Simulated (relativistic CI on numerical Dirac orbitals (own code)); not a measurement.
## Electric-dipole lines of Bk²⁹⁺

Calculated at this level of theory: Dirac-Coulomb-Breit CI, separate exchange-only KLI orbitals for each configuration, model QED (radiative potential, 1s self-energy scaled to tabulated hydrogen-like ionisation energies), unscaled Slater integrals (own radial code, finite nucleus).

Configurations in the expansion (outside the closed core [Kr] 4d10 4f14): 5s²5p⁶, 5s²5p⁵5d, 5s5p⁶5d, 5s²5p⁵5f, 5s²5p⁵5g, 5s5p⁶5f, 5s²5p⁵6s, 5s5p⁶5g, 5s²5p⁵6p, 5p⁶5d², 5p⁵5d³, 5p⁵5d²5f, 5p⁵5d²5g, 5p⁵5d²6s. Double excitations out of closed p, d and f shells are left out; levels of such configurations are missing from the list, as are those of other unlisted configurations, and high levels can miss mixing partners. These lack a partner that the ground configuration has and come out too high: 5s²5p⁵6p.

```tsv
λ vac (Å)	Lower	Upper	A (s⁻¹)	log gf	S velocity/length
40.114	5s²5p⁶ ¹S0 [1]	5s²5p⁵6s ¹P°1 [25]	1.53e+12	0.05	0.89
48.989	5s²5p⁵5d ³F°4 [6]	5s²5p⁵6p ³D3 [34]	6.32e+11	0.20	0.93
54.461	5s²5p⁵5d ³F°3 [4]	5s²5p⁵6p ³D2 [29]	7.88e+11	0.24	0.91
55.264	5s²5p⁶ ¹S0 [1]	5s²5p⁵5d ¹P°1 [11]	2.94e+12	0.61	0.75
55.671	5p⁶5d² ¹G4 [69]	5p⁵5d³ ¹G°4 [162]	2.68e+12	1.05	0.84
56.062	5p⁶5d² ³F4 [70]	5p⁵5d³ ³F°4 [171]	2.22e+12	0.97	0.84
65.227	5s²5p⁵5d ³P°0 [2]	5s5p⁶5d ³D1 [22]	6.85e+11	0.12	0.77
66.408	5s²5p⁵5d ³P°1 [3]	5s5p⁶5d ³D1 [22]	1.09e+12	0.34	0.81
66.563	5s²5p⁵5d ¹D°2 [7]	5s5p⁶5d ¹D2 [27]	6.89e+11	0.36	0.85
66.939	5s²5p⁵5d ³F°3 [4]	5s5p⁶5d ³D2 [23]	9.03e+11	0.48	0.93
67.273	5s²5p⁵5d ³D°2 [5]	5s5p⁶5d ³D2 [23]	5.05e+11	0.23	0.83
67.558	5s²5p⁵5d ³F°4 [6]	5s5p⁶5d ³D3 [26]	8.71e+11	0.62	0.98
67.702	5s²5p⁵5g ³H°6 [42]	5s5p⁶5g ³G5 [64]	9.22e+11	0.84	0.78
67.728	5s²5p⁵5f ³G5 [18]	5s5p⁶5f ³F°4 [52]	8.79e+11	0.74	0.87
67.793	5s²5p⁵5f ³G4 [16]	5s5p⁶5f ³F°3 [50]	8.92e+11	0.63	0.88
69.636	5s²5p⁵5d ³D°3 [8]	5s5p⁶5d ³D3 [26]	5.15e+11	0.42	0.87
73.814	5s²5p⁵5d ³F°2 [10]	5s²5p⁵5f ³G3 [30]	8.90e+11	0.71	0.96
74.312	5s²5p⁵5d ³D°2 [5]	5s²5p⁵5f ³F3 [17]	5.14e+11	0.47	0.94
74.416	5s²5p⁵5d ³F°3 [4]	5s²5p⁵5f ³G4 [16]	8.68e+11	0.81	0.99
75.161	5s5p⁶5d ³D1 [22]	5s5p⁶5f ³F°2 [51]	1.25e+12	0.72	0.91
75.473	5s5p⁶5d ³D2 [23]	5s5p⁶5f ³F°3 [50]	9.52e+11	0.76	0.92
75.501	5s²5p⁵5d ³P°1 [3]	5s²5p⁵5f ³D2 [15]	2.95e+11	0.10	0.92
77.961	5s²5p⁵5d ¹P°1 [11]	5s²5p⁵5f ³F2 [31]	7.17e+11	0.51	0.99
79.560	5s²5p⁵5d ³P°2 [12]	5s²5p⁵5f ³D3 [32]	8.57e+11	0.76	0.84
80.073	5s²5p⁵5d ³F°4 [6]	5s²5p⁵5f ³G5 [18]	7.75e+11	0.91	0.99
80.312	5s5p⁶5d ³D3 [26]	5s5p⁶5f ³F°4 [52]	8.54e+11	0.87	0.91
80.337	5s²5p⁵5d ³F°3 [13]	5s²5p⁵5f ³G4 [33]	7.75e+11	0.83	0.95
80.447	5s²5p⁵5d ¹D°2 [7]	5s²5p⁵5f ¹F3 [19]	4.67e+11	0.50	0.91
80.566	5s²5p⁵5d ³D°3 [8]	5s²5p⁵5f ³F4 [20]	7.08e+11	0.79	0.93
80.952	5s5p⁶5d ¹D2 [27]	5s5p⁶5f ¹F°3 [53]	9.02e+11	0.79	0.91
83.068	5s²5p⁶ ¹S0 [1]	5s²5p⁵5d ¹P°1 [9]	1.00e+12	0.49	0.67
86.128	5s²5p⁵5d ¹P°1 [9]	5s²5p⁵5f ¹D2 [21]	4.12e+11	0.36	1.07
87.289	5s²5p⁵5f ³D2 [15]	5s²5p⁵5g ³F°3 [41]	4.06e+11	0.51	0.90
88.212	5s²5p⁵5f ³G3 [30]	5s²5p⁵5g ³H°4 [56]	6.19e+11	0.81	1.03
88.687	5s²5p⁵5f ³G4 [16]	5s²5p⁵5g ³H°5 [43]	6.09e+11	0.90	1.06
89.033	5s²5p⁵5f ³F3 [17]	5s²5p⁵5g ³F°4 [44]	2.86e+11	0.49	0.95
89.173	5s²5p⁵5f ¹F3 [19]	5s²5p⁵5g ¹G°4 [45]	3.53e+11	0.58	1.01
89.410	5s²5p⁵5f ³F2 [31]	5s²5p⁵5g ³G°3 [59]	6.32e+11	0.72	0.96
90.644	5s5p⁶5f ³F°4 [52]	5s5p⁶5g ³G5 [64]	5.87e+11	0.90	0.98
90.679	5s²5p⁵5f ³D3 [32]	5s²5p⁵5g ³F°4 [58]	6.71e+11	0.87	0.93
90.692	5s²5p⁵5f ³G5 [18]	5s²5p⁵5g ³H°6 [42]	5.96e+11	0.98	1.06
90.804	5s²5p⁵5f ³G4 [33]	5s²5p⁵5g ³H°5 [57]	5.98e+11	0.91	1.02
90.998	5s²5p⁵5f ³F4 [20]	5s²5p⁵5g ³G°5 [46]	5.69e+11	0.89	1.00
92.219	5s²5p⁵5f ¹D2 [21]	5s²5p⁵5g ¹F°3 [47]	4.55e+11	0.61	1.01
161.22	5s²5p⁵6s ³P°2 [24]	5s²5p⁵6p ³D3 [34]	1.47e+11	0.60	1.00
```

Terms are leading LS components. Brackets give the number of a level in order of energy, since labels repeat. The list gives strong lines, with weight on those to low levels, among the lowest 200 of 1262 levels, so that lines to higher ones, which can be the strongest, are missing. Levels whose partners in the same complex of configurations lie outside the list can be far off, and so can their lines. Rates are taken at the computed energies, electric ones in the length gauge. A velocity-to-length ratio far from 1 marks an uncertain rate.

At this charge energies of transitions that change n are usually good to better than 1 %, and those within a shell (Δn = 0) to a few per cent.

LS names give the leading component of a level, which can be under half, so a name can repeat, a term be missing and a line seem to break the LS rules.

The calculation behind this needed 1.1 s of wall time on one thread of Intel Xeon 6975P-C (Granite Rapids). The host was shared with other jobs, which can slow a run.
